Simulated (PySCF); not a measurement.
PySCF input for CH5Si, SMILES C[SiH2], multiplicity 2, PBE0/def2-TZVPD. Geometry: TPSSh-D3(BJ)/def2-TZVP. The isomer is the one that the SMILES or the coordinates give; other isomers of the formula were not compared.

```python
import numpy as np
from pyscf import gto, scf, dft, lo
from pyscf.data import radii
from pyscf.prop.polarizability import uks as pol

mol = gto.M(
    atom='''
    C    -1.20258370    0.02928108   -0.00000000
    Si    0.67569336   -0.10115611    0.00000000
    H    -1.62826073   -0.44948027   -0.88485406
    H    -1.62826073   -0.44948027    0.88485406
    H    -1.51334639    1.07966217    0.00000000
    H     1.26283150    0.52989871   -1.21258339
    H     1.26283151    0.52989872    1.21258339
    ''',
    basis='def2-TZVPD',
    charge=0,
    spin=1,
    max_memory=1600,
    verbose=4,
)
mf = dft.UKS(mol, xc='pbe0').density_fit(auxbasis='def2-universal-jkfit')
mf.grids.level = 3
mf.conv_tol = 1e-10
mf.max_cycle = 100
mf.kernel()
fine, coarse = mf.grids, dft.Grids(mol).set(level=1).build(with_non0tab=True)
for _ in range(3):  # follow internal instabilities
    mf.grids = coarse
    mo, _, stable, _ = mf.stability(return_status=True, nroots=4)
    mf.grids = fine
    if stable:
        break
    mf.kernel(mf.make_rdm1(mo, mf.mo_occ))
mf.analyze()

# [left out here: the lines that compute and print the populations, bond orders and multipoles]
```

Program output:

```
PySCF version 2.14.0

[INPUT] verbose = 4
[INPUT] num. atoms = 7
[INPUT] num. electrons = 25
[INPUT] charge = 0
[INPUT] spin (= nelec alpha-beta = 2S) = 1
[INPUT] symmetry False subgroup None
[INPUT] Mole.unit = angstrom
[INPUT] Symbol           X                Y                Z      unit          X                Y                Z       unit  Magmom
[INPUT]  1 C     -1.202583700000   0.029281080000   0.000000000000 AA   -2.272553834866   0.055333221831   0.000000000000 Bohr   0.0
[INPUT]  2 Si     0.675693360000  -0.101156110000   0.000000000000 AA    1.276875394587  -0.191157343726   0.000000000000 Bohr   0.0
[INPUT]  3 H     -1.628260730000  -0.449480270000  -0.884854060000 AA   -3.076966839084  -0.849394608696  -1.672131833609 Bohr   0.0
[INPUT]  4 H     -1.628260730000  -0.449480270000   0.884854060000 AA   -3.076966839084  -0.849394608696   1.672131833609 Bohr   0.0
[INPUT]  5 H     -1.513346390000   1.079662170000   0.000000000000 AA   -2.859810208699   2.040265808354   0.000000000000 Bohr   0.0
[INPUT]  6 H      1.262831500000   0.529898710000  -1.212583390000 AA    2.386405676474   1.001363435660  -2.291450510297 Bohr   0.0
[INPUT]  7 H      1.262831510000   0.529898720000   1.212583390000 AA    2.386405695371   1.001363454558   2.291450510297 Bohr   0.0

nuclear repulsion = 55.5662328622627
number of shells = 53
number of NR pGTOs = 176
number of NR cGTOs = 125
basis = def2-TZVPD
ecp = {}


******** <class 'pyscf.df.df_jk.DFUKS'> ********
method = DFUKS
initial guess = minao
damping factor = 0
level_shift factor = 0
DIIS = <class 'pyscf.scf.diis.CDIIS'>
diis_start_cycle = 1
diis_space = 8
diis_damp = 0
SCF conv_tol = 1e-10
SCF conv_tol_grad = None
SCF max_cycles = 100
direct_scf = False
number electrons alpha = 13  beta = 12
XC library pyscf.dft.libxc version 7.1.2
    S. Lehtola, C. Steigemann, M. J. T. Oliveira, and M. A. L. Marques,  SoftwareX 7, 1–5 (2018)
XC functionals = pbe0
    C. Adamo and V. Barone,  J. Chem. Phys. 110, 6158 (1999)
[...]
spin_pop of  0 C 4f-3      0.00005
spin_pop of  0 C 4f-2      0.00000
spin_pop of  0 C 4f-1      0.00002
spin_pop of  0 C 4f+0      0.00000
spin_pop of  0 C 4f+1     -0.00000
spin_pop of  0 C 4f+2      0.00000
spin_pop of  0 C 4f+3      0.00004
spin_pop of  1 Si 1s       -0.00000
spin_pop of  1 Si 2s        0.00001
spin_pop of  1 Si 3s        0.14633
spin_pop of  1 Si 4s        0.00153
spin_pop of  1 Si 5s       -0.00000
spin_pop of  1 Si 6s       -0.00001
spin_pop of  1 Si 2px      -0.00000
spin_pop of  1 Si 2py       0.00002
spin_pop of  1 Si 2pz      -0.00000
spin_pop of  1 Si 3px       0.05684
spin_pop of  1 Si 3py       0.73633
spin_pop of  1 Si 3pz       0.01218
spin_pop of  1 Si 4px      -0.00002
spin_pop of  1 Si 4py       0.00073
spin_pop of  1 Si 4pz      -0.00009
spin_pop of  1 Si 5px      -0.00008
spin_pop of  1 Si 5py       0.00001
spin_pop of  1 Si 5pz      -0.00006
spin_pop of  1 Si 6px      -0.00000
spin_pop of  1 Si 6py       0.00002
spin_pop of  1 Si 6pz      -0.00000
spin_pop of  1 Si 3dxy      0.00111
spin_pop of  1 Si 3dyz     -0.00082
spin_pop of  1 Si 3dz^2     0.00046
spin_pop of  1 Si 3dxz      0.00023
spin_pop of  1 Si 3dx2-y2    0.00162
spin_pop of  1 Si 4dxy     -0.00004
spin_pop of  1 Si 4dyz     -0.00006
spin_pop of  1 Si 4dz^2    -0.00006
spin_pop of  1 Si 4dxz     -0.00001
spin_pop of  1 Si 4dx2-y2   -0.00004
spin_pop of  1 Si 5dxy      0.00009
spin_pop of  1 Si 5dyz     -0.00004
spin_pop of  1 Si 5dz^2     0.00004
spin_pop of  1 Si 5dxz     -0.00001
spin_pop of  1 Si 5dx2-y2    0.00001
spin_pop of  1 Si 4f-3     -0.00008
spin_pop of  1 Si 4f-2      0.00002
spin_pop of  1 Si 4f-1      0.00006
spin_pop of  1 Si 4f+0      0.00000
spin_pop of  1 Si 4f+1      0.00005
spin_pop of  1 Si 4f+2     -0.00010
spin_pop of  1 Si 4f+3      0.00007
spin_pop of  2 H 1s       -0.00008
spin_pop of  2 H 2s        0.00007
spin_pop of  2 H 3s        0.00002
spin_pop of  2 H 2px       0.00001
spin_pop of  2 H 2py       0.00001
spin_pop of  2 H 2pz       0.00000
spin_pop of  2 H 3px       0.00003
spin_pop of  2 H 3py       0.00003
spin_pop of  2 H 3pz       0.00001
spin_pop of  3 H 1s       -0.00008
spin_pop of  3 H 2s        0.00007
spin_pop of  3 H 3s        0.00002
spin_pop of  3 H 2px       0.00001
spin_pop of  3 H 2py       0.00001
spin_pop of  3 H 2pz       0.00000
spin_pop of  3 H 3px       0.00003
spin_pop of  3 H 3py       0.00003
spin_pop of  3 H 3pz       0.00001
spin_pop of  4 H 1s        0.02624
spin_pop of  4 H 2s        0.00057
spin_pop of  4 H 3s        0.00009
spin_pop of  4 H 2px      -0.00004
spin_pop of  4 H 2py       0.00004
spin_pop of  4 H 2pz       0.00000
spin_pop of  4 H 3px      -0.00003
spin_pop of  4 H 3py       0.00009
spin_pop of  4 H 3pz       0.00001
spin_pop of  5 H 1s        0.00514
spin_pop of  5 H 2s       -0.00002
spin_pop of  5 H 3s        0.00007
spin_pop of  5 H 2px       0.00007
spin_pop of  5 H 2py      -0.00025
spin_pop of  5 H 2pz       0.00004
spin_pop of  5 H 3px       0.00005
spin_pop of  5 H 3py       0.00002
spin_pop of  5 H 3pz       0.00003
spin_pop of  6 H 1s        0.00514
spin_pop of  6 H 2s       -0.00002
spin_pop of  6 H 3s        0.00007
spin_pop of  6 H 2px       0.00007
spin_pop of  6 H 2py      -0.00025
spin_pop of  6 H 2pz       0.00004
spin_pop of  6 H 3px       0.00005
spin_pop of  6 H 3py       0.00002
spin_pop of  6 H 3pz       0.00003
 ** Mulliken Spin Density (per atom)  **
spin density of  0 C =      0.00627
spin density of  1 Si =      0.95624
spin density of  2 H =      0.00011
spin density of  3 H =      0.00011
spin density of  4 H =      0.02697
spin density of  5 H =      0.00515
spin density of  6 H =      0.00515
 ** Mulliken pop alpha/beta on meta-lowdin orthogonal AOs **
 ** Mulliken pop       alpha | beta **
pop of  0 C 1s        0.99995 | 0.99995
pop of  0 C 2s        0.53944 | 0.53918
pop of  0 C 3s        0.00092 | 0.00078
pop of  0 C 4s        0.00151 | 0.00133
pop of  0 C 5s        0.00018 | 0.00006
pop of  0 C 6s        0.00016 | 0.00014
pop of  0 C 2px       0.60531 | 0.60113
pop of  0 C 2py       0.56970 | 0.56941
pop of  0 C 2pz       0.57257 | 0.57204
pop of  0 C 3px       0.00048 | 0.00051
pop of  0 C 3py       0.00055 | 0.00035
pop of  0 C 3pz       0.00061 | 0.00056
pop of  0 C 4px       0.00023 | 0.00027
pop of  0 C 4py       0.00009 | 0.00006
pop of  0 C 4pz       0.00012 | 0.00011
pop of  0 C 3dxy      0.00004 | 0.00005
pop of  0 C 3dyz      0.00046 | 0.00046
pop of  0 C 3dz^2     0.00058 | 0.00053
pop of  0 C 3dxz      0.00007 | 0.00006
pop of  0 C 3dx2-y2    0.00057 | 0.00064
pop of  0 C 4dxy      0.00021 | 0.00022
pop of  0 C 4dyz      0.00010 | 0.00010
pop of  0 C 4dz^2     0.00010 | 0.00009
pop of  0 C 4dxz      0.00033 | 0.00031
pop of  0 C 4dx2-y2    0.00011 | 0.00010
pop of  0 C 5dxy      0.00015 | 0.00004
pop of  0 C 5dyz      0.00008 | 0.00009
pop of  0 C 5dz^2     0.00017 | 0.00005
pop of  0 C 5dxz      0.00005 | 0.00006
pop of  0 C 5dx2-y2    0.00010 | 0.00008
pop of  0 C 4f-3      0.00014 | 0.00010
pop of  0 C 4f-2      0.00002 | 0.00002
pop of  0 C 4f-1      0.00043 | 0.00041
pop of  0 C 4f+0      0.00000 | 0.00000
pop of  0 C 4f+1      0.00027 | 0.00027
pop of  0 C 4f+2      0.00001 | 0.00001
pop of  0 C 4f+3      0.00032 | 0.00028
pop of  1 Si 1s        0.99999 | 0.99999
pop of  1 Si 2s        0.99986 | 0.99985
pop of  1 Si 3s        0.67001 | 0.52368
pop of  1 Si 4s        0.00303 | 0.00151
pop of  1 Si 5s        0.00009 | 0.00010
pop of  1 Si 6s        0.00006 | 0.00007
pop of  1 Si 2px       0.99994 | 0.99994
pop of  1 Si 2py       0.99995 | 0.99993
pop of  1 Si 2pz       0.99994 | 0.99994
pop of  1 Si 3px       0.38631 | 0.32947
pop of  1 Si 3py       0.79876 | 0.06244
pop of  1 Si 3pz       0.42100 | 0.40882
pop of  1 Si 4px       0.00312 | 0.00314
pop of  1 Si 4py       0.00169 | 0.00096
pop of  1 Si 4pz       0.00369 | 0.00378
pop of  1 Si 5px       0.00043 | 0.00050
pop of  1 Si 5py       0.00003 | 0.00003
pop of  1 Si 5pz       0.00017 | 0.00023
pop of  1 Si 6px       0.00003 | 0.00004
pop of  1 Si 6py       0.00002 | 0.00000
pop of  1 Si 6pz       0.00002 | 0.00002
pop of  1 Si 3dxy      0.00242 | 0.00131
pop of  1 Si 3dyz      0.00243 | 0.00325
pop of  1 Si 3dz^2     0.00277 | 0.00232
pop of  1 Si 3dxz      0.00204 | 0.00181
pop of  1 Si 3dx2-y2    0.00405 | 0.00243
pop of  1 Si 4dxy      0.00036 | 0.00040
pop of  1 Si 4dyz      0.00030 | 0.00036
pop of  1 Si 4dz^2     0.00037 | 0.00043
pop of  1 Si 4dxz      0.00101 | 0.00102
pop of  1 Si 4dx2-y2    0.00011 | 0.00015
pop of  1 Si 5dxy      0.00012 | 0.00003
pop of  1 Si 5dyz      0.00009 | 0.00013
pop of  1 Si 5dz^2     0.00019 | 0.00015
pop of  1 Si 5dxz      0.00012 | 0.00012
pop of  1 Si 5dx2-y2    0.00018 | 0.00017
pop of  1 Si 4f-3      0.00002 | 0.00010
pop of  1 Si 4f-2      0.00007 | 0.00005
pop of  1 Si 4f-1      0.00016 | 0.00010
pop of  1 Si 4f+0      0.00002 | 0.00001
pop of  1 Si 4f+1      0.00028 | 0.00023
pop of  1 Si 4f+2      0.00000 | 0.00010
pop of  1 Si 4f+3      0.00012 | 0.00005
pop of  2 H 1s        0.42819 | 0.42827
pop of  2 H 2s        0.00173 | 0.00166
pop of  2 H 3s        0.00110 | 0.00108
pop of  2 H 2px       0.00017 | 0.00017
pop of  2 H 2py       0.00009 | 0.00007
pop of  2 H 2pz       0.00025 | 0.00025
pop of  2 H 3px       0.00016 | 0.00014
pop of  2 H 3py       0.00018 | 0.00015
pop of  2 H 3pz       0.00016 | 0.00015
pop of  3 H 1s        0.42819 | 0.42827
pop of  3 H 2s        0.00173 | 0.00166
pop of  3 H 3s        0.00110 | 0.00108
pop of  3 H 2px       0.00017 | 0.00017
pop of  3 H 2py       0.00009 | 0.00007
pop of  3 H 2pz       0.00025 | 0.00025
pop of  3 H 3px       0.00016 | 0.00014
pop of  3 H 3py       0.00018 | 0.00015
pop of  3 H 3pz       0.00016 | 0.00015
pop of  4 H 1s        0.44113 | 0.41489
pop of  4 H 2s        0.00210 | 0.00153
pop of  4 H 3s        0.00116 | 0.00107
pop of  4 H 2px       0.00016 | 0.00020
pop of  4 H 2py       0.00037 | 0.00033
pop of  4 H 2pz       0.00003 | 0.00003
pop of  4 H 3px       0.00019 | 0.00022
pop of  4 H 3py       0.00014 | 0.00005
pop of  4 H 3pz       0.00023 | 0.00022
pop of  5 H 1s        0.54008 | 0.53495
pop of  5 H 2s        0.00149 | 0.00151
pop of  5 H 3s        0.00030 | 0.00023
pop of  5 H 2px       0.00043 | 0.00035
pop of  5 H 2py       0.00018 | 0.00043
pop of  5 H 2pz       0.00112 | 0.00108
pop of  5 H 3px       0.00032 | 0.00027
pop of  5 H 3py       0.00021 | 0.00019
pop of  5 H 3pz       0.00032 | 0.00029
pop of  6 H 1s        0.54008 | 0.53495
pop of  6 H 2s        0.00149 | 0.00151
pop of  6 H 3s        0.00030 | 0.00023
pop of  6 H 2px       0.00043 | 0.00035
pop of  6 H 2py       0.00018 | 0.00043
pop of  6 H 2pz       0.00112 | 0.00108
pop of  6 H 3px       0.00032 | 0.00027
pop of  6 H 3py       0.00021 | 0.00019
pop of  6 H 3pz       0.00032 | 0.00029
In total            13.00000 | 12.00000
 [note: PySCF takes these on meta-Lowdin orbitals]
 ** Mulliken atomic charges   ( Nelec_alpha | Nelec_beta ) **
charge of  0C =     -0.58599  (     3.29613      3.28986 )
charge of  1Si =      0.34544  (     7.30540      6.34916 )
charge of  2H =      0.13602  (     0.43204      0.43193 )
charge of  3H =      0.13602  (     0.43204      0.43193 )
charge of  4H =      0.13597  (     0.44550      0.41853 )
charge of  5H =     -0.08373  (     0.54444      0.53929 )
charge of  6H =     -0.08373  (     0.54444      0.53929 )
Dipole moment(X, Y, Z, Debye): -0.89307,  0.08448, -0.00000
Mulliken charges [-0.612  -0.0135  0.2127  0.2127  0.1951  0.0025  0.0025] spin [ 0.0138  0.917  -0.013  -0.013   0.0336  0.0308  0.0308]
lowdin charges [-0.378   0.6034  0.0106  0.0106  0.0164 -0.1315 -0.1315] spin [0.1187 0.7127 0.0027 0.0027 0.0203 0.0715 0.0715]
meta_lowdin charges [-0.586   0.3454  0.136   0.136   0.136  -0.0837 -0.0837] spin [6.300e-03 9.562e-01 1.000e-04 1.000e-04 2.700e-02 5.200e-03 5.200e-03]
bond order C1-Si2: Mayer 1.033, Wiberg (Lowdin) 1.352
bond order C1-H3: Mayer 0.961, Wiberg (Lowdin) 0.967
bond order Si2-H3: Mayer 0.025, Wiberg (Lowdin) 0.171
bond order C1-H4: Mayer 0.961, Wiberg (Lowdin) 0.967
bond order Si2-H4: Mayer 0.025, Wiberg (Lowdin) 0.171
bond order H3-H4: Mayer 0.021, Wiberg (Lowdin) 0.130
bond order C1-H5: Mayer 0.957, Wiberg (Lowdin) 0.957
bond order Si2-H5: Mayer 0.054, Wiberg (Lowdin) 0.173
bond order H3-H5: Mayer 0.023, Wiberg (Lowdin) 0.129
bond order H4-H5: Mayer 0.023, Wiberg (Lowdin) 0.129
bond order C1-H6: Mayer 0.022, Wiberg (Lowdin) 0.182
bond order Si2-H6: Mayer 0.968, Wiberg (Lowdin) 1.019
bond order C1-H7: Mayer 0.022, Wiberg (Lowdin) 0.182
bond order Si2-H7: Mayer 0.968, Wiberg (Lowdin) 1.019
bond order H6-H7: Mayer 0.011, Wiberg (Lowdin) 0.140
dipole / D [-0.8931  0.0845 -0.    ] traceless quadrupole (Buckingham) / D A [[-0.1395  0.2177 -0.    ]
 [ 0.2177 -0.1462 -0.    ]
 [-0.     -0.      0.2857]]
ESP charges [-0.4479  0.028   0.1485  0.1485  0.1515 -0.0143 -0.0143]
Isotropic polarizability 46.6160941883
Polarizability anisotropy 8.67287830403
```

Self-consistency was reached.
